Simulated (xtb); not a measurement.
xtb input (GFN2-xTB) for H2Te run as a triplet (two unpaired electrons), not its closed-shell singlet ground state:

```bash
xtb mol.xyz --gfn 2 --ohess tight --chrg 0 --uhf 2
```
mol.xyz:
```
3

Te     0.01177019     0.80376903     0.00019238
H     -1.17754521    -0.42475477     0.00523204
H      1.11597256    -0.42135126     0.01306487
```

Output (in the triplet one Te–H bond stretches far out during the optimisation, so only the other is listed as a bond; the frequencies and thermochemistry belong to this distorted structure):

```
-----------------------------------------------------------
     |                   =====================                   |
     |                           x T B                           |
     |                   =====================                   |
     |                         S. Grimme                         |
     |          Mulliken Center for Theoretical Chemistry        |
     |                    University of Bonn                     |
      -----------------------------------------------------------

   xtb is free software: you can redistribute it and/or modify it under
   the terms of the GNU Lesser General Public License as published by
   the Free Software Foundation, either version 3 of the License, or
   (at your option) any later version.

   xtb is distributed in the hope that it will be useful,
   but WITHOUT ANY WARRANTY; without even the implied warranty of
   MERCHANTABILITY or FITNESS FOR A PARTICULAR PURPOSE.  See the
   GNU Lesser General Public License for more details.

   Cite this work as:
   * C. Bannwarth, E. Caldeweyher, S. Ehlert, A. Hansen, P. Pracht,
     J. Seibert, S. Spicher, S. Grimme, WIREs Comput. Mol. Sci., 2020, 11,
     e01493. DOI: 10.1002/wcms.1493

   for GFN2-xTB:
   * C. Bannwarth, S. Ehlert and S. Grimme., J. Chem. Theory Comput., 2019,
     15, 1652-1671. DOI: 10.1021/acs.jctc.8b01176
   for GFN1-xTB:
   * S. Grimme, C. Bannwarth, P. Shushkov, J. Chem. Theory Comput., 2017,
     13, 1989-2009. DOI: 10.1021/acs.jctc.7b00118
   for GFN0-xTB:
   * P. Pracht, E. Caldeweyher, S. Ehlert, S. Grimme, ChemRxiv, 2019, preprint.
     DOI: 10.26434/chemrxiv.8326202.v1
   for GFN-FF:
   * S. Spicher and S. Grimme, Angew. Chem. Int. Ed., 2020, 59, 15665-15673.
     DOI: 10.1002/anie.202004239

   for ALPB and GBSA implicit solvation:
   * S. Ehlert, M. Stahn, S. Spicher, S. Grimme, J. Chem. Theory Comput.,
     2021, 17, 4250-4261. DOI: 10.1021/acs.jctc.1c00471

   for ddCOSMO and CPCM-X implicit solvation:
   * M. Stahn, S. Ehlert, S. Grimme, J. Phys. Chem. A,
     2023, XX, XXXX-XXXX. DOI: 10.1021/acs.jpca.3c04382

   for DFT-D4:
   * E. Caldeweyher, C. Bannwarth and S. Grimme, J. Chem. Phys., 2017,
     147, 034112. DOI: 10.1063/1.4993215
   * E. Caldeweyher, S. Ehlert, A. Hansen, H. Neugebauer, S. Spicher,
     C. Bannwarth and S. Grimme, J. Chem. Phys., 2019, 150, 154122.
     DOI: 10.1063/1.5090222
   * E. Caldeweyher, J.-M. Mewes, S. Ehlert and S. Grimme, Phys. Chem. Chem. Phys.
     2020, 22, 8499-8512. DOI: 10.1039/D0CP00502A

   for sTDA-xTB:
   * S. Grimme and C. Bannwarth, J. Chem. Phys., 2016, 145, 054103.
     DOI: 10.1063/1.4959605

   in the mass-spec context:
   * V. Asgeirsson, C. Bauer and S. Grimme, Chem. Sci., 2017, 8, 4879.
[...]
 q only:        0.618       0.337      -0.000
   full:        0.700       0.557      -0.002       2.272
molecular quadrupole (traceless):
                xx          xy          yy          xz          yz          zz
Molecule has the following symmetry elements: (sigma)
It seems to be the Cs point group
 q only:       -0.907      -0.824       0.561       0.013       0.001       0.346
  q+dip:       -1.240      -0.245       1.879       0.012      -0.010      -0.639
   full:       -2.962      -2.366       0.994       0.013       0.009       1.968

           -------------------------------------------------
          |                Geometry Summary                 |
           -------------------------------------------------

      molecular mass/u    :      129.6190080
   center of mass at/Å    :        0.2436423       0.9831294      -0.0003465
  moments of inertia/u·Å² :        0.2416496E+01   0.5717031E+01   0.8133527E+01
rotational constants/cm⁻¹ :        0.6976064E+01   0.2948669E+01   0.2072610E+01

 * 1 selected distances

     #   Z          #   Z                                           value/Å
     1  52 Te       3   1 H                                       1.6414276 (max)

 * 1 distinct bonds (by element types)

   Z      Z             #   av. dist./Å        max./Å        min./Å
   1 H   52 Te          1     1.6414276     1.6414276     1.6414276

           -------------------------------------------------
          |               Frequency Printout                |
           -------------------------------------------------
 projected vibrational frequencies (cm⁻¹)
eigval :       -0.00    -0.00    -0.00     0.00     0.00     0.00
eigval :      603.53   839.46  1956.85
 reduced masses (amu)
   1:  1.54   2:119.56   3:125.90   4:127.44   5:  7.00   6:  1.65   7:  1.54   8:  2.20
   9:  2.02
 IR intensities (km·mol⁻¹)
   1: 26.27   2:  0.35   3:  0.37   4:  0.27   5:  1.29   6: 41.25   7: 19.46   8: 91.64
   9:385.45
 Raman intensities (Ä⁴*amu⁻¹)
   1:  0.00   2:  0.00   3:  0.00   4:  0.00   5:  0.00   6:  0.00   7:  0.00   8:  0.00
   9:  0.00
 output can be read by thermo (or use thermo option).
 writing <g98.out> molden fake output.
 recommended (thermochemical) frequency scaling factor: 1.0
           -------------------------------------------------
          |             Thermodynamic Functions             |
           -------------------------------------------------

cs  symmetry found (for desy threshold:  0.10E+00) used in thermo

          ...................................................
          :                      SETUP                      :
          :.................................................:
          :  # frequencies                           3      :
          :  # imaginary freq.                       0      :
          :  linear?                             false      :
          :  only rotor calc.                    false      :
          :  symmetry                               cs      :
          :  rotational number                       1      :
          :  scaling factor                  1.0000000      :
          :  rotor cutoff                   50.0000000 cm⁻¹ :
          :  imag. cutoff                  -20.0000000 cm⁻¹ :
          :.................................................:

    mode    ω/cm⁻¹     T·S(HO)/kcal·mol⁻¹    T·S(FR)/kcal·mol⁻¹   T·S(vib)
   ------------------------------------------------------------------------
   ------------------------------------------------------------------------

   temp. (K)  partition function   enthalpy   heat capacity  entropy
                                   cal/mol     cal/K/mol   cal/K/mol   J/K/mol
 298.15  VIB   1.08                  142.122      1.626      0.623
         ROT   810.                  888.752      2.981     16.289
         INT   872.                 1030.874      4.607     16.912
         TR   0.143E+28             1481.254      4.968     40.473
         TOT                        2512.1283     9.5753    57.3848   240.0980

       T/K    H(0)-H(T)+PV         H(T)/Eh          T*S/Eh         G(T)/Eh
   ------------------------------------------------------------------------
    298.15    0.400333E-02    0.117487E-01    0.272654E-01   -0.155166E-01
   ------------------------------------------------------------------------

         :::::::::::::::::::::::::::::::::::::::::::::::::::::
Note: The following floating-point exceptions are signalling: IEEE_DENORMAL
normal termination of xtb
         ::                  THERMODYNAMIC                  ::
         :::::::::::::::::::::::::::::::::::::::::::::::::::::
         :: total free energy          -3.987891053574 Eh   ::
         ::.................................................::
         :: total energy               -3.972374429206 Eh   ::
         :: zero point energy           0.007745415225 Eh   ::
         :: G(RRHO) w/o ZPVE           -0.023262039593 Eh   ::
         :: G(RRHO) contrib.           -0.015516624368 Eh   ::
         :::::::::::::::::::::::::::::::::::::::::::::::::::::

optimized geometry written to: xtbopt.xyz

           -------------------------------------------------
          | TOTAL ENERGY               -3.972374429206 Eh   |
          | TOTAL ENTHALPY             -3.960625682739 Eh   |
          | TOTAL FREE ENERGY          -3.987891053574 Eh   |
          | GRADIENT NORM               0.000225523003 Eh/α |
          | HOMO-LUMO GAP               3.653824243280 eV   |
           -------------------------------------------------

------------------------------------------------------------------------
------------------------------------------------------------------------
 total:
 SCF:
 ANC optimizer:
 analytical hessian:
```
